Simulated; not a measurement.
## Counterpoise correction, worked out

The pair of C2H6O (SMILES CCO, atoms 1–9) and C4H8O (SMILES C1CCOC1, atoms 10–22), both closed shells, in one local arrangement (a lower one may exist), relaxed at PBE0-D4/def2-TZVP:

C1  (0.668, -0.430, -2.401)
C2  (-0.345, 0.660, -2.697)
O3  (-1.534, 0.521, -1.962)
H4  (1.554, -0.323, -3.034)
H5  (0.231, -1.415, -2.582)
H6  (0.995, -0.389, -1.359)
H7  (-0.629, 0.622, -3.752)
H8  (0.112, 1.647, -2.528)
H9  (-1.336, 0.675, -1.024)
C10  (0.782, 0.142, 2.341)
C11  (0.244, -1.163, 1.765)
C12  (-1.103, -0.722, 1.226)
O13  (-0.924, 0.625, 0.789)
C14  (0.283, 1.160, 1.328)
H15  (1.868, 0.157, 2.447)
H16  (0.342, 0.332, 3.323)
H17  (0.161, -1.962, 2.503)
H18  (0.884, -1.515, 0.951)
H19  (-1.453, -1.313, 0.376)
H20  (-1.872, -0.746, 2.008)
H21  (0.067, 2.137, 1.767)
H22  (1.006, 1.300, 0.515)
(Å)

Computed with an electronic-structure code (basis: def2-TZVPPD); correlated methods freeze the cores.

MP2 total energies in eV:

| system | geometry | basis functions | energy |
| --- | --- | --- | --- |
| pair | pair | all | -10524.13397 |
| C2H6O | as in the pair | all (partner as ghosts) | -4211.04977 |
| C4H8O | as in the pair | all (partner as ghosts) | -6312.79323 |
| C2H6O | as in the pair | its own | -4211.02816 |
| C4H8O | as in the pair | its own | -6312.76468 |
| C2H6O | free (PBE0-D4 minimum) | its own | -4211.03780 |
| C4H8O | free (PBE0-D4 minimum) | its own | -6312.76212 |

(1) Work out the interaction energy with and without the counterpoise correction, the superposition error, and the binding energy from the relaxed fragments.

T1 diagnostic: at most 0.011.

Answers

(1) Without correction: -10524.13397 − (-4211.02816) − (-6312.76468) = -0.34113 eV.
With correction (each fragment in the whole basis): -10524.13397 − (-4211.04977) − (-6312.79323) = -0.29097 eV = -6.71 kcal/mol.
The superposition error is the difference, 0.05016 eV, 15 % of the uncorrected value: each fragment borrows its partner's functions.
Deformation from the free shapes: 0.00964 eV for C2H6O and -0.00256 eV for C4H8O (a small negative value is possible, since the free shapes are minima of another method).
Binding energy from relaxed fragments: -0.29097 + 0.00964 + (-0.00256) = -0.28389 eV = -6.55 kcal/mol (electronic, without zero-point energy; negative means bound). For comparison, the corrected interaction energy by CCSD(T) at an estimated basis limit (MP2 extrapolated from triple and quadruple zeta, plus CCSD(T) − MP2 in triple zeta) is -0.308 eV.

For scale, one of the runs: CCSD(T)/def2-TZVPPD, 540 basis functions, launched by `dft run in.yaml --threads 4 --pin off --events-out ev --progress --plain --max-ram 66560MiB --backend cuda --devices 0, --max-vram 37GiB`. The run took 76 s on 4 CPU threads of an AMD EPYC 7R13 and a share of one NVIDIA H100 (shared host), with 3.4 GiB of host memory at its peak.
